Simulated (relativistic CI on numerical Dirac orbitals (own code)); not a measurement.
Mt28+: q coefficients and field-shift factors

These numbers are calculated, not measured: Dirac-Coulomb-Breit CI, KLI orbitals optimised for each configuration, derivatives by finite differences, unscaled Slater integrals, QED left out (own radial code, finite nucleus).

Configurations in the expansion (outside the closed core [Xe] 4f14 5d10): 5f 6s2, 5f3, 5f2 6s, 5f 6s 6p, 5f2 6p, 6s2 6p, 5f 6s 6d, 5f 6p2, 6p3. Double excitations out of closed p, d and f shells are left out; levels of such configurations are missing from the list, as are those of other unlisted configurations, and high levels can miss mixing partners.

With x = (α/α₀)² − 1 an excitation energy changes as ω = ω₀ + qx; K = 2q/ω₀ is the relative enhancement. Terms are leading LS components, so labels can repeat. The field-shift factor is F = δν/δ⟨r²⟩ for the transition from the lowest level.

Lowest level 5f3 4I°_9/2.

| Level | ω₀ (cm⁻¹) | q (cm⁻¹) | K | F (GHz/fm²) |
| --- | --- | --- | --- | --- |
| 5f3 2D°_3/2 | 27899.3 | -3463 | -0.248 | 7.29 |
| 5f3 4G°_5/2 | 44881.3 | -20600 | -0.918 | 133 |
| 5f3 4I°_11/2 | 47782.5 | 45900 | 1.92 | 26.6 |
| 5f2 6s 4H_7/2 | 52148.8 | -1.302e+06 | -49.9 | 8120 |
| 5f2 6s 4H_9/2 | 61509.3 | -1.295e+06 | -42.1 | 8080 |
| 5f3 2G°_9/2 | 63729.4 | 42470 | 1.33 | 28.1 |
| 5f2 6s 4F_3/2 | 69476.4 | -1.3e+06 | -37.4 | 8120 |
| 5f3 4I°_13/2 | 71548.2 | 50590 | 1.41 | 32.4 |
| 5f3 4F°_5/2 | 73186.2 | 43370 | 1.19 | 33.4 |
| 5f3 4S°_3/2 | 73400.6 | 41870 | 1.14 | 33.7 |
| 5f3 2G°_7/2 | 75210.5 | 43870 | 1.17 | 31.7 |
| 5f2 6s 4F_5/2 | 76718.2 | -1.296e+06 | -33.8 | 8090 |
| 5f3 2K°_15/2 | 86257.7 | 50500 | 1.17 | 32.3 |
| 5f3 4G°_7/2 | 86439.7 | 42850 | 0.991 | 58.9 |
| 5f3 4D°_1/2 | 96462.8 | 44090 | 0.914 | 31.5 |
| 5f3 4D°_5/2 | 96693.6 | 410.6 | 0.00849 | 131 |
| 5f3 4D°_3/2 | 96939.4 | 42330 | 0.873 | 33 |
| 5f3 2H°_11/2 | 97685.9 | 44150 | 0.904 | 36.4 |
| 5f3 2H°_9/2 | 104615.2 | 55770 | 1.07 | 37.9 |
| 5f2 6s 4H_11/2 | 108548.4 | -1.254e+06 | -23.1 | 8140 |
| 5f3 4I°_13/2 | 110046.0 | 84130 | 1.53 | 53.1 |
| 5f2 6s 4H_9/2 | 112131.1 | -1.255e+06 | -22.4 | 8130 |
| 5f2 6s 4F_7/2 | 114769.0 | -1.257e+06 | -21.9 | 8150 |

At this charge transitions that keep the count of f electrons are usually good to a few per cent. Terms inside the open d or f shell come out 10 to 20 % too wide with unscaled integrals. Levels that differ in their count of f electrons can be misplaced by several ten thousand cm⁻¹, since the correlation energy of f electrons is missing or only estimated; rates across such gaps can be off by orders of magnitude.
